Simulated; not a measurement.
Reactions of `C[SiH]([AlH2])N[SiH3]`.

Gas-phase electronic energies from the program, PBE0-D4/def2-TZVP geometries. CCSD(T)/CBS is the MP2 limit (def2-TZVPP, def2-QZVPP) plus CCSD(T) − MP2 in def2-TZVPP, frozen cores. This one scheme is used for every species. Functionals use def2-TZVPP. B3LYP here is the variant with VWN-RPA as its local correlation; programs differ in this. Each species was taken in one conformer, which may not be the lowest. Close contacts that the SMILES don't draw, and that count in the energies: H···Al 2.00 Å in `C[SiH]([AlH2])N[SiH3]`.

```json
{"reaction": "`C[SiH]([AlH2])N[SiH3]` + `SBCl` → `[AlH2][BH]Cl` + `C[SiH](S)N[SiH3]`", "B3LYP-D4 (kJ/mol)": "49", "B2PLYP (kJ/mol)": "48", "PBE0-D4 (kJ/mol)": "61", "PBE-D4 (kJ/mol)": "67"}
{"reaction": "`C[SiH]([AlH2])N[SiH3]` → `[CH3][Al]([NH2])[SiH2][SiH3]`", "B3LYP-D4 (kJ/mol)": "-17", "B2PLYP (kJ/mol)": "-20", "PBE0-D4 (kJ/mol)": "-22", "PBE-D4 (kJ/mol)": "-30"}
{"reaction": "`C[SiH]([AlH2])N[SiH3]` + `C[SiH2]CSS` → `C[SiH](S)N[SiH3]` + `C[SiH2]C[S][AlH2]`", "B3LYP-D4 (kJ/mol)": "-170", "B2PLYP (kJ/mol)": "-181", "PBE0-D4 (kJ/mol)": "-166", "PBE-D4 (kJ/mol)": "-154"}
{"reaction": "`C[SiH]([AlH2])N[SiH3]` + NH₃ → `C[SiH](N)[AlH2]` + `N[SiH3]`", "B3LYP-D4 (kJ/mol)": "31", "B2PLYP (kJ/mol)": "24", "PBE0-D4 (kJ/mol)": "38", "PBE-D4 (kJ/mol)": "39"}
{"reaction": "`C[SiH]([AlH2])N[SiH3]` + `CCCBS` → `CCC[BH][AlH2]` + `C[SiH](S)N[SiH3]`", "B3LYP-D4 (kJ/mol)": "63", "B2PLYP (kJ/mol)": "63", "PBE0-D4 (kJ/mol)": "73", "PBE-D4 (kJ/mol)": "78"}
{"reaction": "`C[SiH]([AlH2])N[SiH3]` + HCl → `C[SiH]([AlH2])Cl` + `N[SiH3]`", "B3LYP-D4 (kJ/mol)": "-30", "B2PLYP (kJ/mol)": "-37", "PBE0-D4 (kJ/mol)": "-26", "PBE-D4 (kJ/mol)": "-25"}
{"reaction": "`C[SiH]([AlH2])N[SiH3]` + `CCNC` → `CC[N](C)[AlH2]` + `C[SiH2]N[SiH3]`", "B3LYP-D4 (kJ/mol)": "-89", "B2PLYP (kJ/mol)": "-95", "PBE0-D4 (kJ/mol)": "-69", "PBE-D4 (kJ/mol)": "-67"}
{"reaction": "`C[SiH]([AlH2])N[SiH3]` + `NCSS` → `NC[S][AlH2]` + `C[SiH](S)N[SiH3]`", "B3LYP-D4 (kJ/mol)": "-185", "B2PLYP (kJ/mol)": "-195", "PBE0-D4 (kJ/mol)": "-175", "PBE-D4 (kJ/mol)": "-163"}
{"reaction": "`C[SiH]([AlH2])N[SiH3]` + `CC#CS` → `CC#CS[SiH3]` + `C[SiH](N)[AlH2]`", "B3LYP-D4 (kJ/mol)": "14", "B2PLYP (kJ/mol)": "10", "PBE0-D4 (kJ/mol)": "14", "PBE-D4 (kJ/mol)": "13"}
{"reaction": "`C[SiH]([AlH2])N[SiH3]` + `[SiH3]O[SiH](Cl)Cl` → `C[SiH]([AlH2])O[SiH3]` + `[SiH3]N[SiH](Cl)Cl`", "B3LYP-D4 (kJ/mol)": "18", "B2PLYP (kJ/mol)": "15", "PBE0-D4 (kJ/mol)": "26", "PBE-D4 (kJ/mol)": "27"}
```

Give the CCSD(T)/CBS values in the same order. (Best estimate.)

The program gave: 47, -15, -183, 34, 63, -28, -88, -195, 15, 21 kJ/mol.

Largest T1 diagnostic: 0.013, for `SBCl`.

Wall-clock times of runs on species here (2 to 15 atoms): PBE-D4/def2-TZVPP single point (24 runs), 0.25 to 4.3 s each on 2 to 4 threads, plus one NVIDIA H100 GPU for 3 of the runs; PBE0-D4/def2-TZVPP single point (24 runs), 0.2 to 6 s each on 2 to 4 threads, plus one NVIDIA H100 GPU for 3 of the runs; MP2/def2-QZVPP single point (20 runs), 3 to 48 s each on 2 to 4 threads, plus one NVIDIA H100 GPU for 3 of the runs; CCSD(T)/def2-QZVPP single point (4 runs), 0.95 s to 5.5 min each on 2 to 4 threads; CCSD(T)/def2-TZVPP single point (24 runs), 0.25 s to 18 min each on 2 to 4 threads, plus one NVIDIA H100 GPU for 3 of the runs; PBE0-D4/def2-TZVP vibrational analysis (15 runs), 1.5 s to 3.5 min each on 2 to 4 threads. They ran on various AMD EPYC, Arm Neoverse and Intel Xeon processors (where recorded). Some hosts and some GPUs were shared, and the program was a development build.
